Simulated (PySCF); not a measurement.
Dipole moment and polarisability of Cu(py)Me

Cu(py)Me, C6H8CuN (singlet state).
Cartesian coordinates in Å at the PBE0-D3(BJ)/def2-SVP level; atoms count from 1:
```xyz
16
C6H8CuN angstrom
Cu     0.0160   -0.0005   -1.8736
N     -0.0005   -0.0009    0.0708
C      0.0413    1.1505    0.7558
C      0.0330    1.1942    2.1447
C     -0.0214   -0.0034    2.8539
C     -0.0654   -1.1996    2.1423
C     -0.0532   -1.1531    0.7531
H      0.0825    2.0659    0.1602
H      0.0695    2.1571    2.6571
H     -0.0294   -0.0039    3.9464
H     -0.1083   -2.1637    2.6519
H     -0.0867   -2.0678    0.1559
C      0.0222   -0.0012   -3.7806
H     -1.0021    0.0554   -4.1912
H      0.4837   -0.9187   -4.1877
H      0.5844    0.8558   -4.1927
```

Level: CAM-B3LYP/def2-SVPD (PySCF), static field, nuclei fixed, core orbitals frozen in the response. The polarisability tensor in these axes (au):

```
x    70.34   1.37  -0.44
y     1.37 103.71   0.01
z    -0.44   0.01 140.70
```

Question: Give the principal values, the mean and the anisotropy Δα = √{½[(α1 − α2)² + (α2 − α3)² + (α1 − α3)²]}.

Answer: Principal values 70.28, 103.76 and 140.70 au; mean 104.92 au = 15.55 Å³ = 17.30 × 10⁻⁴⁰ C²·m²/J; Δα = 61.01 au (58 % of the mean).

Question: What is the dipole moment, and where does it point?

Answer: (-0.06, -0.01, 8.11) D, 8.11 D in size, pointing from the negative to the positive side. Measured along this direction, the outermost atoms are H16, H15 and H14 at the negative end and H10 at the positive end.

Question: What are the principal values of the traceless quadrupole moment, Θ = ½Σq(3rr − r²1), about the centre of nuclear charge?

Answer: -8.02, -3.56, 11.59 D·Å. The values depend on the origin, since the dipole doesn't vanish. The electronic extent ⟨r²⟩ about the same centre is 1647 bohr², a root-mean-square distance of 2.40 Å for the 80 electrons.

Question: What depolarisation ratio follows for Rayleigh scattering of linearly polarised light, taking the static tensor?

Answer: ρ = 3Δα²/(45ᾱ² + 4Δα²) = 11165.7/(495342 + 14887.6) = 0.0219.

Question: Estimate the molar refractivity from the static electronic polarisability.

Answer: Lorentz–Lorenz: R = (4π/3)N_A α = 2.5225 cm³/(mol·Å³) × 15.55 Å³ = 39.2 cm³/mol, in the limit of long wavelengths.

Question: Find the Langevin capture rate constant for NH4+ (18.034 u) meeting this molecule (156.995 u), k = 2.342 × 10⁻⁹ cm³/s × √(α in Å³ / reduced mass in u).

Answer: The reduced mass is 16.18 u, so k = 2.30 × 10⁻⁹ cm³/s. The formula leaves out the permanent dipole, which adds to the capture rate.

Question: Refractivity n − 1 of an ideal gas of it at 350 K and 1 atm, from the electronic α?

Answer: N = p/kT = 2.0968 × 10¹⁹ cm⁻³, so n − 1 = 2π × N × 15.55 × 10⁻²⁴ cm³ = 2048 × 10⁻⁶ at long wavelengths, for an ideal gas.

Isolated species at its PBE0-D3(BJ)/def2-SVP geometry, gas phase.

Timing: the TDDFT CAM-B3LYP/def2-SVPD run behind this (16 atoms in its input) took 1.8 min of wall time on one thread of Arm Neoverse V1, with a peak memory of 1.3 GiB. The host was shared with other jobs.
